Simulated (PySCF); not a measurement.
Calculation: PySCF with PBE-D3(BJ)/def2-TZVP // PBE0-D4/def2-TZVP.

```python
import json, numpy as np
from pyscf import gto, dft
from fastk import lowrank_exchange
atoms = """
O      1.349170    -1.230250     0.431360
C      0.802930    -0.197490     0.142520
O      1.451760     0.958140    -0.025250
Si    -1.096540    -0.192310    -0.096200
Cl    -1.831120     1.658820    -0.555200
H      2.395510     0.785390     0.128180
H     -1.684620    -0.655230     1.177680
H     -1.387090    -1.127060    -1.203100
"""
def scf(charge, spin, dm0=None):
    mol = gto.M(atom=atoms, basis='def2-tzvp', ecp={}, charge=charge, spin=spin, verbose=4, max_memory=1540)
    mf = dft.KS(mol, xc='pbe').density_fit(auxbasis="def2-universal-jkfit")
    mf.disp = 'd3bj'
    mf.grids.level = 3
    mf.conv_tol = 1e-8
    mf.max_cycle = 60
    mf.kernel(dm0)
    if not mf.converged:
        mf = mf.newton().run(mf.mo_coeff, mf.mo_occ).undo_soscf()
    return mf
mf = scf(0, 0)
lowrank_exchange(mf)  # same exchange matrices as the stock routine, built faster for response steps
e, occ = np.ravel(mf.mo_energy), np.ravel(mf.mo_occ)
ev = 27.211386245988
occupied, empty = np.sort(e[occ > 0]) * ev, np.sort(e[occ == 0]) * ev
print("highest occupied levels (eV):", np.round(occupied[-6:], 3))
print("lowest empty levels (eV):", np.round(empty[:6], 3))
res = dict(converged=bool(mf.converged), energy=mf.e_tot, dispersion=float(mf.get_dispersion()) if mf.do_disp() else 0.0, nlc=bool(mf.do_nlc()), nao=mf.mol.nao, cycles=mf.cycles,
           occupied=occupied[-8:].tolist(), empty=empty[:8].tolist(), dipole=mf.dip_moment().tolist(), s2=float(mf.spin_square()[0]),
           mulliken=mf.mulliken_pop(verbose=3)[1].tolist(), meta_lowdin=mf.mulliken_meta(verbose=3)[1].tolist())
mf.grids = dft.gen_grid.Grids(mf.mol).set(level=1).build()  # coarser grid for the response steps
for singlet, n in ((True, 6), (False, 3)):
    td = mf.TDA(); td.singlet = singlet; td.nstates = n; td.conv_tol = 1e-4; td.kernel(); td.analyze(verbose=3)
    res["singlets" if singlet else "triplets"] = dict(e=(td.e * ev).tolist(), converged=np.ravel(td.converged).tolist(), f=td.oscillator_strength().tolist() if singlet else None)
dm = mf.make_rdm1()
res["vertical"] = []
for charge, spin in [(1, 1)]:
    ion = scf(charge, spin, np.array([dm / 2, dm / 2]) if dm.ndim == 2 else dm.sum(0))
    res["vertical"].append(dict(charge=charge, spin=spin, energy=ion.e_tot, converged=bool(ion.converged), s2=float(ion.spin_square()[0]), homo=float(np.ravel(ion.mo_energy)[np.ravel(ion.mo_occ) > 0].max() * ev)))
json.dump(res, open("result.json", "w"))
```

Output (fastk is a local helper that only speeds up exchange builds; the second block of atomic charges is the meta-Löwdin one):

```
nuclear repulsion = 272.996789332699
number of shells = 71
number of NR pGTOs = 288
number of NR cGTOs = 185
basis = def2-tzvp
ecp = {}

******** <class 'pyscf.df.df_jk.DFRKS'> ********
method = DFRKS
initial guess = minao
damping factor = 0
level_shift factor = 0
DIIS = <class 'pyscf.scf.diis.CDIIS'>
diis_start_cycle = 1
diis_space = 8
diis_damp = 0
SCF conv_tol = 1e-08
SCF conv_tol_grad = None
SCF max_cycles = 60
direct_scf = False
XC library pyscf.dft.libxc version 7.1.2
    S. Lehtola, C. Steigemann, M. J. T. Oliveira, and M. A. L. Marques,  SoftwareX 7, 1–5 (2018)
XC functionals = pbe
    J. P. Perdew, K. Burke, and M. Ernzerhof,  Phys. Rev. Lett. 77, 3865 (1996)
    J. P. Perdew, K. Burke, and M. Ernzerhof,  Phys. Rev. Lett. 78, 1396 (1997)
    J. P. Perdew, K. Burke, and M. Ernzerhof,  Phys. Rev. Lett. 77, 3865 (1996)
    J. P. Perdew, K. Burke, and M. Ernzerhof,  Phys. Rev. Lett. 78, 1396 (1997)
radial grids:
    Treutler-Ahlrichs [JCP 102, 346 (1995); DOI:10.1063/1.469408] (M4) radial grids

becke partition: Becke, JCP 88, 2547 (1988); DOI:10.1063/1.454033
grids dens level: 3
symmetrized grids: False
small_rho_cutoff = 0
Initial guess from minao.
tot grids = 109768
Calc dispersion correction with DFTD3.
Parameters: xc=pbe, version=d3bj, atm=False
init E= -940.19375413428
  HOMO = -0.31835102914745  LUMO = -0.115749749983472  gap/eV = 5.51306
cycle= 1 E= -939.501851274421  delta_E= 0.692  |g|=    1  |ddm|= 2.38
  HOMO = -0.103639340034441  LUMO = -0.0257927568639351  gap/eV = 2.11831
cycle= 2 E= -938.251799008848  delta_E= 1.25  |g|= 2.57  |ddm|= 2.09
  HOMO = -0.248533592518587  LUMO = -0.0718675749687705  gap/eV = 4.80733
cycle= 3 E= -939.581883084138  delta_E= -1.33  |g|= 0.707  |ddm|= 1.84
  HOMO = -0.245001151527416  LUMO = -0.0747668730382287  gap/eV = 4.63231
cycle= 4 E= -939.674053269261  delta_E= -0.0922  |g|= 0.197  |ddm|= 0.458
  HOMO = -0.247440628589565  LUMO = -0.0796981986238521  gap/eV = 4.56450
cycle= 5 E= -939.680380927139  delta_E= -0.00633  |g|= 0.0628  |ddm|= 0.151
  HOMO = -0.242778457768289  LUMO = -0.0751461905633093  gap/eV = 4.56151
cycle= 6 E= -939.681239823996  delta_E= -0.000859  |g|= 0.0143  |ddm|= 0.0638
  HOMO = -0.244344519786126  LUMO = -0.0762819465092051  gap/eV = 4.57322
cycle= 7 E= -939.681283751543  delta_E= -4.39e-05  |g|= 0.00352  |ddm|= 0.0126
  HOMO = -0.244129664121078  LUMO = -0.0759536357906256  gap/eV = 4.57630
cycle= 8 E= -939.681286474765  delta_E= -2.72e-06  |g|= 0.00117  |ddm|= 0.00322
  HOMO = -0.244257322878348  LUMO = -0.0760877213943516  gap/eV = 4.57613
cycle= 9 E= -939.681286794415  delta_E= -3.2e-07  |g|= 0.000324  |ddm|= 0.0012
  HOMO = -0.24424746025372  LUMO = -0.0760737855068498  gap/eV = 4.57624
cycle= 10 E= -939.68128682133  delta_E= -2.69e-08  |g|= 6.22e-05  |ddm|= 0.00035
  HOMO = -0.244252968046794  LUMO = -0.0760778798953652  gap/eV = 4.57628
cycle= 11 E= -939.681286822145  delta_E= -8.16e-10  |g|= 2.23e-05  |ddm|= 6.29e-05
  HOMO = -0.244247962286854  LUMO = -0.0760735869636235  gap/eV = 4.57626
Extra cycle  E= -939.68128682207  delta_E= 7.53e-11  |g|= 3.04e-05  |ddm|= 3.85e-05
converged SCF energy = -939.68128682207
highest occupied levels (eV): [-9.53  -9.369 -8.319 -8.282 -7.812 -6.646]
lowest empty levels (eV): [-2.07  -0.803 -0.13  -0.022  0.821  1.419]
Calc dispersion correction with DFTD3.
Parameters: xc=pbe, version=d3bj, atm=False
Dipole moment(X, Y, Z, Debye):  0.50064,  0.45888, -0.05067
 ** Mulliken atomic charges  **
charge of    0O =     -0.25009
charge of    1C =      0.13155
charge of    2O =     -0.29719
charge of    3Si =      0.31884
charge of    4Cl =     -0.20176
charge of    5H =      0.29621
charge of    6H =      0.00140
charge of    7H =      0.00105
 ** Mulliken atomic charges  **
charge of    0O =     -0.40438
charge of    1C =      0.28416
charge of    2O =     -0.41798
charge of    3Si =      0.58802
charge of    4Cl =     -0.26543
charge of    5H =      0.34650
charge of    6H =     -0.06542
charge of    7H =     -0.06546
tot grids = 35688

******** <class 'pyscf.tdscf.rks.TDA'> for <class 'pyscf.df.df_jk.DFRKS'> ********
nstates = 6 singlet
deg_eia_thresh = 1.000e-03
wfnsym = None
conv_tol = 0.0001
eigh lindep = 1e-12
eigh level_shift = 0
eigh max_cycle = 100

Excitation energies (eV)
[4.88441105 5.88250748 6.03549785 6.2514149  6.71195958 6.77027151]

** Singlet excitation energies and oscillator strengths **
Excited State   1:      4.88441 eV    253.84 nm  f=0.0045
Excited State   2:      5.88251 eV    210.77 nm  f=0.0063
Excited State   3:      6.03550 eV    205.42 nm  f=0.0098
Excited State   4:      6.25141 eV    198.33 nm  f=0.0000
Excited State   5:      6.71196 eV    184.72 nm  f=0.0299
Excited State   6:      6.77027 eV    183.13 nm  f=0.1676

******** <class 'pyscf.tdscf.rks.TDA'> for <class 'pyscf.df.df_jk.DFRKS'> ********
nstates = 3 triplet
deg_eia_thresh = 1.000e-03
wfnsym = None
conv_tol = 0.0001
eigh lindep = 1e-12
eigh level_shift = 0
eigh max_cycle = 100

Excitation energies (eV)
[4.20284963 5.45964704 5.66575914]

** Triplet excitation energies and oscillator strengths **
Excited State   1:      4.20285 eV    295.00 nm  f=0.0000
Excited State   2:      5.45965 eV    227.09 nm  f=0.0000
Excited State   3:      5.66576 eV    218.83 nm  f=0.0000

nuclear repulsion = 272.996789332699
number of shells = 71
number of NR pGTOs = 288
number of NR cGTOs = 185
basis = def2-tzvp
ecp = {}

******** <class 'pyscf.df.df_jk.DFUKS'> ********
method = DFUKS
initial guess = minao
damping factor = 0
level_shift factor = 0
DIIS = <class 'pyscf.scf.diis.CDIIS'>
diis_start_cycle = 1
diis_space = 8
diis_damp = 0
SCF conv_tol = 1e-08
SCF conv_tol_grad = None
SCF max_cycles = 60
direct_scf = False
number electrons alpha = 28  beta = 27
XC library pyscf.dft.libxc version 7.1.2
    S. Lehtola, C. Steigemann, M. J. T. Oliveira, and M. A. L. Marques,  SoftwareX 7, 1–5 (2018)
XC functionals = pbe
    J. P. Perdew, K. Burke, and M. Ernzerhof,  Phys. Rev. Lett. 77, 3865 (1996)
    J. P. Perdew, K. Burke, and M. Ernzerhof,  Phys. Rev. Lett. 78, 1396 (1997)
    J. P. Perdew, K. Burke, and M. Ernzerhof,  Phys. Rev. Lett. 77, 3865 (1996)
    J. P. Perdew, K. Burke, and M. Ernzerhof,  Phys. Rev. Lett. 78, 1396 (1997)
radial grids:
    Treutler-Ahlrichs [JCP 102, 346 (1995); DOI:10.1063/1.469408] (M4) radial grids

becke partition: Becke, JCP 88, 2547 (1988); DOI:10.1063/1.454033
grids dens level: 3
symmetrized grids: False
small_rho_cutoff = 0
tot grids = 109768
Calc dispersion correction with DFTD3.
Parameters: xc=pbe, version=d3bj, atm=False
init E= -939.68128682207
  alpha nocc = 28  HOMO = -0.244254804234973  LUMO = -0.0760790220336673
  beta  nocc = 27  HOMO = -0.28708859232178  LUMO = -0.244254804234969

WARN: HOMO -0.244254804234973 >= LUMO -0.244254804234969

cycle= 1 E= -939.239645492795  delta_E= 0.442  |g|= 0.372  |ddm|= 0.584
  alpha nocc = 28  HOMO = -0.468926324163533  LUMO = -0.418389651427844
  beta  nocc = 27  HOMO = -0.479119794414573  LUMO = -0.467205922466944
  HOMO = -0.468926324164  LUMO = -0.467205922467  gap/eV = 0.04681
cycle= 2 E= -938.612066549818  delta_E= 0.628  |g|= 1.19  |ddm|= 1.04
  alpha nocc = 28  HOMO = -0.519303950652853  LUMO = -0.332937235970185
  beta  nocc = 27  HOMO = -0.510439532009283  LUMO = -0.505907993636841
  HOMO = -0.510439532009  LUMO = -0.505907993637  gap/eV = 0.12331
cycle= 3 E= -939.30652543541  delta_E= -0.694  |g|= 0.163  |ddm|= 0.916
  alpha nocc = 28  HOMO = -0.490321652598782  LUMO = -0.320697735765627

WARN: beta  nocc = 27  HOMO -0.482791749526276 >= LUMO -0.481986530410051

WARN: HOMO -0.482791749526276 >= LUMO -0.481986530410051

cycle= 4 E= -939.288488966969  delta_E= 0.018  |g|= 0.212  |ddm|= 0.261
  alpha nocc = 28  HOMO = -0.498444125277838  LUMO = -0.310042677668811
  beta  nocc = 27  HOMO = -0.493579907208313  LUMO = -0.47989901579426
  HOMO = -0.493579907208  LUMO = -0.479899015794  gap/eV = 0.37228
cycle= 5 E= -939.314119855087  delta_E= -0.0256  |g|= 0.0693  |ddm|= 0.267
  alpha nocc = 28  HOMO = -0.490730700972754  LUMO = -0.312076668309466
  beta  nocc = 27  HOMO = -0.486444506074344  LUMO = -0.478519116227769
  HOMO = -0.486444506074  LUMO = -0.478519116228  gap/eV = 0.21566
cycle= 6 E= -939.31705947367  delta_E= -0.00294  |g|= 0.0372  |ddm|= 0.111
  alpha nocc = 28  HOMO = -0.492213122828085  LUMO = -0.312219242154015
  beta  nocc = 27  HOMO = -0.488346029291883  LUMO = -0.4786888901296
  HOMO = -0.488346029292  LUMO = -0.47868889013  gap/eV = 0.26278
cycle= 7 E= -939.31772012389  delta_E= -0.000661  |g|= 0.0102  |ddm|= 0.023
  alpha nocc = 28  HOMO = -0.492918973779653  LUMO = -0.311658536639385
  beta  nocc = 27  HOMO = -0.489104148925536  LUMO = -0.47857954316345
  HOMO = -0.489104148926  LUMO = -0.478579543163  gap/eV = 0.28639
cycle= 8 E= -939.317800469243  delta_E= -8.03e-05  |g|= 0.00169  |ddm|= 0.0117
  alpha nocc = 28  HOMO = -0.492899461534169  LUMO = -0.311903527282304
  beta  nocc = 27  HOMO = -0.489106063465227  LUMO = -0.478679241685894
  HOMO = -0.489106063465  LUMO = -0.478679241686  gap/eV = 0.28373
cycle= 9 E= -939.317801526907  delta_E= -1.06e-06  |g|= 0.00111  |ddm|= 0.00154
  alpha nocc = 28  HOMO = -0.492896354032104  LUMO = -0.311812774055937
  beta  nocc = 27  HOMO = -0.489097110148214  LUMO = -0.478654306851552
  HOMO = -0.489097110148  LUMO = -0.478654306852  gap/eV = 0.28416
cycle= 10 E= -939.317801835181  delta_E= -3.08e-07  |g|= 0.000525  |ddm|= 0.000814
  alpha nocc = 28  HOMO = -0.492867975295241  LUMO = -0.311838423330769
  beta  nocc = 27  HOMO = -0.489076196170868  LUMO = -0.4786424100298
  HOMO = -0.489076196171  LUMO = -0.47864241003  gap/eV = 0.28392
cycle= 11 E= -939.317802051968  delta_E= -2.17e-07  |g|= 8.56e-05  |ddm|= 0.000538
  alpha nocc = 28  HOMO = -0.492865690231374  LUMO = -0.311835536203638
  beta  nocc = 27  HOMO = -0.489073118695221  LUMO = -0.478635403842701
  HOMO = -0.489073118695  LUMO = -0.478635403843  gap/eV = 0.28402
cycle= 12 E= -939.317802056007  delta_E= -4.04e-09  |g|= 4.18e-05  |ddm|= 9.19e-05
  alpha nocc = 28  HOMO = -0.492868825150195  LUMO = -0.311846243477156
  beta  nocc = 27  HOMO = -0.489076220369401  LUMO = -0.478647562481761
  HOMO = -0.489076220369  LUMO = -0.478647562482  gap/eV = 0.28378
Extra cycle  E= -939.317802049359  delta_E= 6.65e-09  |g|= 0.000125  |ddm|= 0.000121
converged SCF energy = -939.317802049359  <S^2> = 0.75276078  2S+1 = 2.0027589
```

Cost: roughly 90 core-seconds.
